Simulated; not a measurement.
The scandium ion Sc+, configuration [Ne] 3s2 3p5.75 3d1 4s1 4d0.25 (fractional occupations, a model configuration). All-electron calculation, scalar-relativistic Kohn-Sham, RPBE, spin-polarised, spherical densities, finite nucleus; open shells are filled with parallel spins first; Fermi nuclear charge, rms radius 3.5459 fm. Program: a radial shooting solver on a logarithmic mesh with Libxc functionals.

Local quantities along the radius. ELF = 1/(1 + alpha^2) is the electron localisation function; alpha = (tau - tau_W)/tau_unif compares the Pauli kinetic energy density with that of the uniform gas (summed over spins); r v_xc is r times the local exchange-correlation potential of spin up (hartree bohr); s = |grad rho|/(2 (3 pi^2)^(1/3) rho^(4/3)) is the reduced gradient; -r V(r) is the screened charge that the Kohn-Sham potential of spin up presents (atomic units). tau is taken from the large components.

r (bohr),ELF,alpha,r v_xc,s,-r V(r)
0.004273,1.000,0.01449,-0.1119,0.4355,20.75
0.004934,1.000,0.01495,-0.1225,0.4331,20.70
0.005699,1.000,0.01553,-0.1344,0.4321,20.65
0.006581,1.000,0.01625,-0.1480,0.4326,20.59
0.007601,1.000,0.01716,-0.1633,0.4345,20.52
0.008778,1.000,0.01831,-0.1805,0.4379,20.43
0.01014,1.000,0.01975,-0.1995,0.4430,20.34
0.0118,1.000,0.02170,-0.2218,0.4502,20.22
0.01363,0.999,0.02408,-0.2450,0.4591,20.10
0.01574,0.999,0.02719,-0.2702,0.4703,19.95
0.01818,0.999,0.03130,-0.2973,0.4840,19.79
0.02099,0.999,0.03685,-0.3259,0.5007,19.60
0.02425,0.998,0.04451,-0.3557,0.5210,19.39
0.028,0.997,0.05535,-0.3860,0.5454,19.15
0.0326,0.995,0.07224,-0.4178,0.5763,18.86
0.03765,0.991,0.09659,-0.4465,0.6112,18.55
0.04348,0.982,0.1345,-0.4724,0.6519,18.21
0.05021,0.963,0.1956,-0.4943,0.6978,17.83
0.05799,0.919,0.2963,-0.5105,0.7463,17.42
0.06697,0.823,0.4634,-0.5202,0.7901,16.96
0.07734,0.652,0.7309,-0.5232,0.8141,16.45
0.09004,0.438,1.133,-0.5203,0.7899,15.87
0.104,0.300,1.526,-0.5158,0.6953,15.26
0.1201,0.259,1.691,-0.5244,0.5414,14.62
0.1387,0.310,1.493,-0.5702,0.3905,13.97
0.1602,0.447,1.112,-0.6492,0.3054,13.30
0.185,0.622,0.7801,-0.7325,0.2975,12.60
0.2136,0.755,0.5693,-0.8041,0.3444,11.86
0.2487,0.829,0.4540,-0.8574,0.4312,11.06
0.2872,0.850,0.4193,-0.8799,0.5411,10.29
0.3317,0.825,0.4611,-0.8689,0.6789,9.516
0.3831,0.705,0.6469,-0.8210,0.8397,8.745
0.4424,0.417,1.182,-0.7445,0.9736,7.971
0.5109,0.166,2.245,-0.6519,0.9201,7.188
0.5901,0.119,2.714,-0.5990,0.5674,6.434
0.6869,0.273,1.632,-0.7793,0.2564,5.857
0.7933,0.606,0.8066,-0.8970,0.2417,5.260
0.9162,0.799,0.5015,-0.9852,0.3556,4.668
1.058,0.846,0.4270,-1.025,0.5097,4.103
1.222,0.824,0.4621,-1.010,0.6900,3.585
1.411,0.733,0.6038,-0.9457,0.9048,3.131
1.63,0.538,0.9275,-0.8469,1.151,2.741
1.897,0.287,1.577,-0.7401,1.381,2.410
2.191,0.174,2.181,-0.6648,1.429,2.173
2.531,0.201,1.992,-0.6531,1.287,2.032
2.923,0.359,1.336,-0.6971,1.207,1.973
3.375,0.515,0.9712,-0.6844,1.368,1.878
3.898,0.455,1.095,-0.5971,1.721,1.730
4.502,0.205,1.972,-0.5135,2.143,1.603
5.241,0.052,4.280,-0.4801,2.483,1.538
6.053,0.018,7.305,-0.4594,2.587,1.496
6.99,0.011,9.288,-0.4133,2.671,1.435
8.073,0.009,10.35,-0.3611,3.068,1.373
9.323,0.007,12.14,-0.3565,3.935,1.362
10.77,0.004,16.27,-0.4202,5.694,1.422
12.43,0.001,26.32,-0.3549,9.350,1.356
14.48,0.000,55.28,-0.2443,17.14,1.244
16.72,0.000,141.6,-0.1526,33.33,1.153

On this mesh the ELF has minima near r = 0.12, 0.59, 2.2 bohr, which separate the shells, and maxima near 0.29 (0.85), 1.1 (0.85), 3.4 (0.51).

The calculation behind this took 0.23 s of wall time on one thread (processor not recorded).
